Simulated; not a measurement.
`[SiH3]O[SiH2][SiH3]` + `CN[SiH2]Cl` → `CN([SiH3])[SiH2]Cl` + disiloxane at 298.15 K and 1 bar (cleavage of the Si–Si bond).

Isolated molecules relaxed with PBE0-D4/def2-TZVP; ΔE leaves out vibrations. CCSD(T)/CBS is the MP2 limit (def2-TZVPP, def2-QZVPP) plus CCSD(T) − MP2 in def2-TZVPP, frozen cores. Each species was taken in one conformer, which may not be the lowest.

| species | CCSD(T)/CBS energy (Eh) | H − E (kJ/mol) | S (J/(mol·K)) |
| --- | --- | --- | --- |
| `[SiH3]O[SiH2][SiH3]` | -947.28799 | 213.1 | 395.0 |
| `CN[SiH2]Cl` | -845.29269 | 212.3 | 330.2 |
| `CN([SiH3])[SiH2]Cl` | -1135.59245 | 258.1 | 384.4 |
| `[SiH3]O[SiH3]` | -657.01000 | 162.1 | 332.2 |

H − E and S are ideal-gas, rigid-rotor, harmonic terms from PBE0-D4/def2-TZVP, for one conformer and one mirror image of each species. 1 Eh = 2625.50 kJ/mol, R = 8.31446 J/(mol·K).

**Question.** By hand: ΔE, ΔH, ΔS and ΔG.

**Answer.** ΔE = (-1135.59245) + (-657.01000) − (-947.28799) − (-845.29269) = -0.02177 Eh = -57.2 kJ/mol. Δ(H − E) = 258.1 + 162.1 − 213.1 − 212.3 = -5.2, so ΔH = -62.4 kJ/mol. ΔS = 384.4 + 332.2 − 395.0 − 330.2 = -8.6 J/(mol·K). ΔG = -62.4 − 298.15 × (-8.6)/1000 = -59.8 kJ/mol.

**Question.** By hand: the equilibrium constant, and the temperature at which ΔG would vanish if ΔH and ΔS stayed fixed.

**Answer.** log₁₀ K = −ΔG/(RT ln 10) = 10.5. ΔG = 0 at ΔH/ΔS = 7256 K, far beyond where these terms or the molecules hold.

The number of gas molecules stays the same, so ΔS is small and ΔH decides. A doubt of 5 kJ/mol in ΔE shifts log₁₀ K by 0.9 here. Other conformers and mirror images would add mixing entropy, several J/(mol·K) or more a flexible species. Modes under 60 cm⁻¹, often nearly free rotors, make the harmonic entropy too high. These are equilibria of isolated gas molecules and say nothing of rates. Largest T1 diagnostic: 0.012 (customary marks: 0.02 for closed shells, 0.045 for open ones).

Wall times of runs on species here (9 to 13 atoms): PBE0-D4/def2-TZVPP single point (4 runs), 1.2 to 3.6 s each; MP2/def2-QZVPP single point (4 runs), 7 to 24 s each; PBE0-D4/def2-TZVP relaxation (4 runs), 6.5 s to 3.1 min each; CCSD(T)/def2-TZVPP single point (4 runs), 17 to 95 s each; PBE0-D4/def2-TZVP vibrational analysis (4 runs), 40 s to 2.5 min each. They ran on 2 to 4 threads of AMD EPYC 9R45 or Arm Neoverse V2 (where recorded). Some hosts were shared with other jobs. The program was a development build.
